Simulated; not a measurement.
Reactions of FH$_{7}$OSi$_{3}$ (`F[SiH]([SiH3])O[SiH3]`).

Program: an electronic-structure code. Geometries: PBE0-D4/def2-TZVP. ΔE: electronic, gas phase. CCSD(T)/CBS adds triple-zeta CCSD(T) − MP2 to the extrapolated MP2 energy (def2 sets, frozen cores). This one scheme is used for every species. Functionals use def2-TZVPP. Elements past krypton have def2 core potentials. For In, Mg outer-core shells are correlated without core-valence functions, which leaves a few kJ/mol of doubt a bond. One conformer a species, not always the lowest.

```csv
reaction,CCSD(T)/CBS(def2) (eV)
`F[SiH]([SiH3])O[SiH3]` + `NC(O)(O)F` → `OC(O)(F)N[SiH3]` + `F[SiH2]O[SiH3]`,?
`F[SiH]([SiH3])O[SiH3]` + `[OH][In]([OH])[OH]` → `[OH][In]([OH])[O][SiH3]` + `F[SiH2]O[SiH3]`,-1.16
`F[SiH]([SiH3])O[SiH3]` + `C[CH2][AlH][OH]` → `C[CH2][AlH][O][SiH3]` + `F[SiH2]O[SiH3]`,-1.26
`F[SiH]([SiH3])O[SiH3]` + SiH₄ → `F[SiH]([SiH3])[SiH3]` + `O[SiH3]`,1.35
`F[SiH]([SiH3])O[SiH3]` + `C=C[Si](N)(N)F` → `C=C[SiH](F)O[SiH3]` + `N[Si](N)(F)[SiH3]`,?
`F[SiH]([SiH3])O[SiH3]` + `BCN=C` → `B[SiH]([SiH3])O[SiH3]` + `C=NCF`,2.41
`F[SiH]([SiH3])O[SiH3]` + `[OH][Mg][N]([SiH3])[SiH3]` → `[SiH3][O][Mg][N]([SiH3])[SiH3]` + `O[SiH](F)[SiH3]`,?
`F[SiH]([SiH3])O[SiH3]` + `C[Si](C)(F)[AlH2]` → `[AlH2][SiH]([SiH3])O[SiH3]` + `C[Si](C)(F)F`,-0.33
`F[SiH]([SiH3])O[SiH3]` + H₂S → `F[SiH]([SiH3])S` + `O[SiH3]`,0.60
```

Fill in the missing values. (An estimate is asked.)

The program gave: `F[SiH]([SiH3])O[SiH3]` + `NC(O)(O)F` → `OC(O)(F)N[SiH3]` + `F[SiH2]O[SiH3]`: -0.55 eV; `F[SiH]([SiH3])O[SiH3]` + `C=C[Si](N)(N)F` → `C=C[SiH](F)O[SiH3]` + `N[Si](N)(F)[SiH3]`: -0.04 eV; `F[SiH]([SiH3])O[SiH3]` + `[OH][Mg][N]([SiH3])[SiH3]` → `[SiH3][O][Mg][N]([SiH3])[SiH3]` + `O[SiH](F)[SiH3]`: -0.23 eV.

Largest T1 diagnostic: 0.017, for `[OH][In]([OH])[OH]`.

Wall-clock times of runs on species here (3 to 15 atoms): PBE0-D4/def2-TZVPP single point (25 runs), 0.25 to 6.5 s each on 2 to 4 threads, plus one NVIDIA H100 GPU for 3 of the runs; PBE0-D4/def2-TZVP vibrational analysis (22 runs), 2.9 s to 5 min each on 2 to 4 threads, plus one NVIDIA H100 GPU for 2 of the runs. They ran on various AMD EPYC, Arm Neoverse and Intel Xeon processors (where recorded). Some hosts and some GPUs were shared, and the program was a development build.
